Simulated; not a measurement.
Reactions of C₃H₆OSe (`OC1([SeH])CC1`).

Computed with an electronic-structure code on PBE0-D4/def2-TZVP structures; ΔE is electronic, products minus reactants. CCSD(T)/CBS is the MP2 limit (def2-TZVPP, def2-QZVPP) plus CCSD(T) − MP2 in def2-TZVPP, frozen cores. This one scheme is used for every species. Functionals use def2-TZVPP. B3LYP here is the variant with VWN-RPA as its local correlation; programs differ in this. For Ga, Ge, Se outer-core shells are correlated without core-valence functions, which leaves a few kJ/mol of doubt a bond. Scalar relativity is left out up to krypton. One conformer a species, not always the lowest.

```
                                                            reaction  B2PLYP (kcal/mol)  HF/CBS(def2) (kcal/mol)  B3LYP-D4 (kcal/mol)  PBE-D4 (kcal/mol)
 `OC1([SeH])CC1` + `N[SiH2][SiH3]` → `N[SiH2][SiH2][SeH]` + `OC1CC1`              -23.2                    -25.5                -23.4              -23.1
`OC1([SeH])CC1` + `CO[SiH](Cl)Cl` → `CO[Si](Cl)(Cl)[SeH]` + `OC1CC1`              -20.3                    -21.1                -21.0              -21.0
        `OC1([SeH])CC1` + `[OH][GaH2]` → `[OH][GaH][SeH]` + `OC1CC1`              -34.5                    -38.1                -33.7              -32.6
 `OC1([SeH])CC1` + `Cl[CH2][GeH3]` → `Cl[CH2][GeH2][SeH]` + `OC1CC1`              -22.4                    -25.2                -22.3              -21.3
               `OC1([SeH])CC1` + `BCN=C` → `BC/N=C/[SeH]` + `OC1CC1`               -2.6                     -2.6                 -2.5               -2.9
                   `OC1([SeH])CC1` + `CBC` → `CB(C)[SeH]` + `OC1CC1`              -28.8                    -28.9                -28.2              -28.7
```

Q: Give the CCSD(T)/CBS values in the same order. (Estimate.)

A: Computed: -23.9, -21.3, -34.1, -21.9, -0.9, -29.3 kcal/mol.

Largest T1 diagnostic: 0.015, for `[OH][GaH2]`.

Wall times of runs on species here (5 to 11 atoms): PBE-D4/def2-TZVPP single point (14 runs), 1.2 to 6 s each on 2 to 4 threads, plus one NVIDIA H100 GPU for one of the runs; PBE0-D4/def2-TZVP vibrational analysis (8 runs), 50 s to 2.3 min each on 2 to 4 threads. They ran on various AMD EPYC, Arm Neoverse and Intel Xeon processors (where recorded). Some hosts and some GPUs were shared, so the times are rough. The program was a development build.
